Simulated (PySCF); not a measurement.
Species: C2H10GeN2Si.
SMILES: `C/N=[CH]\[GeH2][NH][SiH3]`

All values: CAM-B3LYP/def2-SVPD (PySCF, non-relativistic), on one gas-phase PBE0-D3(BJ)/def2-SVP geometry that isn't relaxed in the solvent. The solvent is an IEF-PCM continuum (van der Waals radii × 1.2), and excitations are vertical TDDFT with non-equilibrium linear response and a frozen core. The model holds no explicit solvent molecules, cavitation or dispersion. Spin–orbit coupling is left out although an atom past zinc is present.

Gas-phase singlets (H = HOMO, L = LUMO):

```tsv
state	E (eV)	λ (nm)	f	leading configurations
S1	4.186	296	0.000	H→L 84%, H-1→L 8%
S2	5.874	211	0.001	H→L+1 60%, H-1→L+1 18%
S3	6.417	193	0.007	H-1→L 74%
S4	6.453	192	0.012	H→L+2 78%
S5	6.743	184	0.028	H-1→L+1 52%, H→L+1 13%
```

Problem. How does the list change in dimethylsulfoxide (ε = 46.83)?

Solution. 
```json
{"state": "S1", "E (eV)": "4.277", "λ (nm)": "290", "f": "0.000", "leading configurations": "H→L 81%, H-1→L 15%", "change by rank (eV)": "+0.091"}
{"state": "S2", "E (eV)": "6.002", "λ (nm)": "207", "f": "0.003", "leading configurations": "H→L+1 59%, H-1→L+1 16%", "change by rank (eV)": "+0.128"}
{"state": "S3", "E (eV)": "6.317", "λ (nm)": "196", "f": "0.007", "leading configurations": "H-1→L 69%, H→L 12%", "change by rank (eV)": "-0.100"}
{"state": "S4", "E (eV)": "6.622", "λ (nm)": "187", "f": "0.031", "leading configurations": "H→L+2 78%", "change by rank (eV)": "+0.169"}
{"state": "S5", "E (eV)": "6.917", "λ (nm)": "179", "f": "0.050", "leading configurations": "H-1→L+1 24%, H→L+3 18%", "change by rank (eV)": "+0.174"}
```

Problem. The ground-state energy changes by -0.199 eV from gas to dimethylsulfoxide. By how much does the total energy of gas-phase S1 change?

Solution. E(S1) = E(S0) + excitation energy, so it changes by -0.199 + 0.091 = -0.108 eV: it is lowered less than the ground state, which is what a blue shift means. This is the vertical state, with the slow part of the continuum still set for S0.

Problem. How do the frontier levels move from gas to dimethylsulfoxide?

Solution. 
```
orbital  gas (eV)  solvent (eV)  change (eV)
 LUMO+2      1.14          1.35        +0.21
 LUMO+1      0.74          0.99        +0.25
   LUMO      0.26          0.32        +0.06
   HOMO     -8.07         -8.08        -0.01
 HOMO-1     -9.05         -8.95        +0.10
 HOMO-2    -10.03         -9.98        +0.05
 HOMO-3    -10.85        -10.71        +0.14
```

The HOMO–LUMO gap goes from 8.34 to 8.40 eV.

Shape of the structure used: `[CH3:1]/[N:2]=[CH:3]\[GeH2:4][NH:5][SiH3:6]`: N2–C3–Ge4–N5 -179°, C3–Ge4–N5–Si6 67°.

Of two timed runs behind this (TDDFT CAM-B3LYP/def2-SVPD; inputs of 16 atoms), the shorter needed 1.8 min of wall time and the longer 9.2 min, on one thread of Intel Xeon at 2.5 GHz. The hosts were shared with other jobs.
